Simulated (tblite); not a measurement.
Distances in Å between the heavy atoms of a computed structure (GFN2-xTB; lower triangle, same order across):
```
C1    0.00
C2    1.33  0.00
C3    2.38  1.40  0.00
N4    3.45  2.55  1.15  0.00
Si5   2.87  1.90  2.81  3.74  0.00
N6    4.06  2.86  3.07  3.60  1.71  0.00
```

Hydrogens: 2 on C1, 2 on Si5, 2 on N6.

Neutral, closed shell.

Problem. Read off the bonds between heavy atoms and their formal orders.

Solution. C1–C2 (double); C2–C3 (single); C3–N4 (triple); C2–Si5 (single); Si5–N6 (single).

Problem. Give the structure as a SMILES string.

Solution. `C=C(C#N)[SiH2]N`, C3H6N2Si. Among its features: nitrile, C=C double bond, Si–H bond and C–Si bond.

Problem. Classify the heavy atoms.

Solution. C1: terminal =CH2 carbon; C2: fully substituted alkene carbon; C3: nitrile carbon; N4: nitrile nitrogen; Si5: SiH2 silicon; N6: silicon-bound nitrogen.

Conformer computed: `[CH2:1]=[C:2]([C:3]#[N:4])[SiH2:5][NH2:6]`: C1–C2–Si5–N6 -147°, H–N6–Si5–C2 -36°, H–N6–Si5–C2 -179°.

Run time: the GFN2-xTB geometry optimisation behind this (12 atoms in its input) needed 0.9 s (wall time) on one thread of Arm Neoverse N1, with a peak memory of 0.18 GiB. The host was shared, so the time is rough.
